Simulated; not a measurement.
All-electron atom: the thallium ion Tl3+ in [Xe] 4f14 5d10.

All-electron calculation, Dirac Kohn-Sham, PBEsol, spin-unpolarised, spherical densities, point nucleus. Program: a radial shooting solver on a logarithmic mesh with Libxc functionals.

Energy parts (eV):
part                       energy
total                  -551881.87
kinetic                 639717.94
electron-nucleus      -1392701.01
Hartree                 211321.50
exchange-correlation    -10220.31

Orbitals (lengths in bohr, moments of r in powers of bohr; r(max) is where P^2 peaks):
| orbital | occ. | eigenvalue (eV) | r(max) | <r> | small-component weight |
|---|---|---|---|---|---|
| 1s1/2 | 2 | -85490.65 | 0.01003 | 0.01632 | 9.52e-02 |
| 2s1/2 | 2 | -15232.78 | 0.05835 | 0.06806 | 2.19e-02 |
| 2p1/2 | 2 | -14622.08 | 0.04279 | 0.05590 | 2.20e-02 |
| 2p3/2 | 4 | -12557.17 | 0.05040 | 0.06469 | 1.94e-02 |
| 3s1/2 | 2 | -3657.671 | 0.1642 | 0.1770 | 7.35e-03 |
| 3p1/2 | 2 | -3382.657 | 0.1531 | 0.1674 | 7.30e-03 |
| 3p3/2 | 4 | -2923.634 | 0.1685 | 0.1835 | 6.55e-03 |
| 3d3/2 | 4 | -2470.428 | 0.1309 | 0.1595 | 6.44e-03 |
| 3d5/2 | 6 | -2372.394 | 0.1351 | 0.1644 | 6.23e-03 |
| 4s1/2 | 2 | -838.8034 | 0.3694 | 0.3916 | 2.52e-03 |
| 4p1/2 | 2 | -720.4355 | 0.3672 | 0.3932 | 2.42e-03 |
| 4p3/2 | 4 | -608.7352 | 0.3986 | 0.4276 | 2.13e-03 |
| 4d3/2 | 4 | -415.7446 | 0.3903 | 0.4334 | 1.93e-03 |
| 4d5/2 | 6 | -394.9082 | 0.3999 | 0.4446 | 1.86e-03 |
| 5s1/2 | 2 | -160.0566 | 0.8086 | 0.8776 | 6.63e-04 |
| 4f5/2 | 6 | -145.6936 | 0.3556 | 0.4645 | 1.49e-03 |
| 4f7/2 | 8 | -141.0931 | 0.3601 | 0.4710 | 1.46e-03 |
| 5p1/2 | 2 | -120.3112 | 0.8500 | 0.9409 | 5.76e-04 |
| 5p3/2 | 4 | -100.0026 | 0.9284 | 1.034 | 4.85e-04 |
| 5d3/2 | 4 | -45.7183 | 1.093 | 1.315 | 3.01e-04 |
| 5d5/2 | 6 | -43.4033 | 1.127 | 1.360 | 2.82e-04 |

The highest occupied level is 5d5/2 at -43.403 eV. Summed over all electrons, <r^2> = 37.49 bohr^2, which gives a Langevin (diamagnetic) susceptibility term of -29.7 x 10^-6 cm^3/mol. The density falls to 0.001 e/bohr^3 at r = 3.20 bohr.

The calculation behind this took 0.25 s of wall time on one thread (processor not recorded).
